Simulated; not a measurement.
A set of 12 reactions (ligand exchange), with CCSD(T)/CBS values in kJ/mol:

| reaction | ΔE |
| --- | --- |
| `FB1SC1[SiH3]` + `[OH][Mg][OH]` → `[OH][Mg][O][SiH3]` + `FB1CS1` | -116.3 |
| `N=C[SiH2][SeH]` + PH₃ → `P[SiH2][SeH]` + `C=N` | -31.2 |
| `C=C[SiH](C)O[SiH3]` + `OBCl` → `[SiH3]OBCl` + `C=C[SiH](C)O` | 23.7 |
| `O[SiH2]B(F)Cl` + HBr → `FB(Cl)Br` + `O[SiH3]` | -87.5 |
| `CBC(C)F` + `NCF` → `CBNCF` + `CCF` | -135.2 |
| `C[SiH](F)Cl` + `BO` → `BO[SiH](C)F` + HCl | 1.4 |
| `CO[SiH](F)O[SiH3]` + `F[SiH](F)S` → `F[SiH](F)S[SiH3]` + `CO[SiH](O)F` | 41.5 |
| `O[SiH2][SiH2]S` + `N[SiH3]` → `[SiH3]N[SiH2]S` + `O[SiH3]` | -72.7 |
| `O=C[O][GeH3]` + `OC[TeH]` → `OC[Te][GeH3]` + `O=CO` | -31.9 |
| `N[SiH2]C[SeH]` + `O[SiH3]` → `N[SiH2]O[SiH3]` + `C[SeH]` | -118.9 |
| `C[SiH](N)O` + `N[SiH2]S` → `N[SiH2]S[SiH](N)O` + CH₄ | -94.0 |
| `C[B]([GaH2])CO` + `CCO` → `CC[O][GaH2]` + `CBCO` | -57.0 |

Program: an electronic-structure code. Geometries: PBE0-D4/def2-TZVP. ΔE: electronic, gas phase. CCSD(T)/CBS adds triple-zeta CCSD(T) − MP2 to the extrapolated MP2 energy (def2 sets, frozen cores). This one scheme is used for every species. Functionals use def2-TZVPP. B3LYP here is the variant with VWN-RPA as its local correlation; programs differ in this. def2 core potentials past Kr. For Br, Ga, Ge, Mg, Se, Te outer-core shells are correlated without core-valence functions, which leaves a few kJ/mol of doubt a bond. Scalar relativity is left out up to krypton. One conformer a species, not always the lowest. Close contacts that the SMILES don't draw, and that count in the energies: O···Ga 2.33 Å in `C[B]([GaH2])CO`.

(1) Give the mean, mean absolute and largest difference (level minus CCSD(T)/CBS, kJ/mol) for: PBE-D4, r2SCAN-D4, B3LYP-D4, PBE0, B3LYP, MP2/def2-TZVPP, SCS-MP2/def2-TZVPP, CCSD/def2-TZVPP, CCSD(T)/def2-TZVPP, HF/def2-QZVPP, MP2/def2-QZVPP, SCS-MP2/def2-QZVPP, HF/CBS(def2), MP2/CBS(def2). (An estimate is asked.)

The largest T1 diagnostic in the set is 0.016, for `O=CO` (customary mark 0.02).

CCSD(T)/CBS is a level of theory with its own doubt, and the functionals carry their triple-zeta basis error, so these figures describe this set and don't rank the functionals.

Results:

(1) The calculation gave: 
```
             level  mean  mean absolute  largest
            PBE-D4   3.7            9.6     23.9
         r2SCAN-D4   0.3            2.9      9.0
          B3LYP-D4   0.1            2.9     -7.3
              PBE0   2.0            5.3     16.1
             B3LYP   0.3            5.0    -10.8
    MP2/def2-TZVPP  -2.7            3.4    -11.3
SCS-MP2/def2-TZVPP  -2.2            5.7    -11.2
   CCSD/def2-TZVPP   0.3            4.1      8.0
CCSD(T)/def2-TZVPP   0.4            2.1      7.4
     HF/def2-QZVPP  -4.2           15.7    -31.8
    MP2/def2-QZVPP  -3.0            3.6    -11.0
SCS-MP2/def2-QZVPP  -2.5            4.9    -10.7
      HF/CBS(def2)  -4.3           15.9    -32.1
     MP2/CBS(def2)  -3.0            4.2    -10.9
```

Wall times of runs on species here (2 to 16 atoms): PBE-D4/def2-TZVPP single point (46 runs), 0.25 to 39 s each on 2 to 4 threads, plus one NVIDIA H100 GPU for 4 of the runs; B3LYP-D4/def2-TZVPP single point (46 runs), 0.25 to 57 s each on 2 to 4 threads, plus one NVIDIA H100 GPU for 4 of the runs; r2SCAN-D4/def2-TZVPP single point (46 runs), 0.6 to 29 s each on 2 to 4 threads, plus one NVIDIA H100 GPU for 4 of the runs; PBE0-D4/def2-TZVP relaxation (46 runs), 0.65 s to 3 min each on 2 to 4 threads, plus one NVIDIA H100 GPU for 4 of the runs; CCSD(T)/def2-QZVPP single point (11 runs), 0.95 s to 8 min each on 2 to 4 threads, plus one NVIDIA H100 GPU for one of the runs; PBE0-D4/def2-TZVP vibrational analysis (35 runs), 1.5 s to 7.6 min each on 2 to 4 threads, plus one NVIDIA H100 GPU for 2 of the runs. They ran on various AMD EPYC, Arm Neoverse and Intel Xeon processors (where recorded). Some hosts and some GPUs were shared, and the program was a development build.
